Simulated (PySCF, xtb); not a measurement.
B(H)(Me)2(HNMe2) (C4H14BN), SMILES CBC.N(C)C (of its parts, which are bonded in the computed structure), neutral, multiplicity 1.

GFN2-xTB in xtb at its own geometry gives an orbital gap of 9.17 eV and a dipole moment of 5.52 D.

Geometry: PBE0-D3(BJ)/def2-SVP.

What does M06-2X/def2-TZVP in PySCF give? (Estimate from the structure and the level; the computed values follow.)

gap 9.62 eV (levels -8.48 and 1.14 eV), dipole 4.76 D.
